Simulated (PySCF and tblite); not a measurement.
The numbers below are computed, except where a source is named.
Stationary points of C6H6F (charge +1) at B3LYP-D3(BJ)/def2-SVP, in Å:

Structure A

```
 1 F    -1.774   -0.171    0.555
 2 C    -0.699   -0.189   -0.203
 3 C    -0.216   -1.368   -0.717
 4 C     0.985   -1.351   -1.560
 5 C     1.623   -0.056   -1.818
 6 C     1.106    1.103   -1.284
 7 C    -0.049    1.035   -0.481
 8 H    -0.723   -2.313   -0.499
 9 H     1.742   -2.062   -1.150
10 H     0.768   -1.857   -2.531
11 H     2.519   -0.035   -2.445
12 H     1.575    2.071   -1.472
13 H    -0.476    1.946   -0.047
```

Structure B

```
 1 F    -1.651   -0.164    0.717
 2 C    -0.650   -0.204   -0.103
 3 C    -0.146   -1.476   -0.473
 4 C     0.908   -1.522   -1.342
 5 C     1.510   -0.291   -1.886
 6 C     0.924    0.987   -1.445
 7 C    -0.129    1.027   -0.576
 8 H    -0.611   -2.371   -0.055
 9 H     1.325   -2.484   -1.652
10 H     1.509   -0.337   -2.999
11 H     2.606   -0.290   -1.685
12 H     1.354    1.915   -1.832
13 H    -0.583    1.959   -0.233
```

Structure C

```
 1 F    -2.273    0.066    1.569
 2 C    -1.178    0.039    0.851
 3 C    -0.627   -1.178    0.486
 4 C     0.562   -1.176   -0.292
 5 C     1.180    0.078   -0.667
 6 C     0.567    1.295   -0.278
 7 C    -0.592    1.273    0.476
 8 H    -1.093   -2.113    0.801
 9 H     1.079   -2.114   -0.515
10 H     0.309   -0.672   -1.433
11 H     2.117    0.061   -1.230
12 H     1.027    2.243   -0.563
13 H    -1.080    2.197    0.795
```

Level: PBE0/pcSseg-1 + D3(BJ), IEF-PCM dimethylsulfoxide on B3LYP-D3(BJ)/def2-SVP stationary points, with GFN2-xTB thermal terms.

Problem. Which structure is a saddle point, and along which motion?

Solution. C: one imaginary mode (731i cm⁻¹ at GFN2-xTB, mostly on H10, C5, C4), along the shift of hydrogen on C5 from C5 to C4.

Problem. Give their symmetry and energies above the lowest.

Solution. A Cs, 7.4 kcal/mol; B C2v, 0.0 kcal/mol; C C1, 14.3 kcal/mol.

Tunnelling of the moving H, left out here, will speed the real process. The ion is treated without a counter-ion.

The run behind this (13 atoms in its input) took 2.5 min of wall time on one thread of Arm Neoverse V1, with a peak memory of 0.86 GiB. The host was shared, so the time is rough.
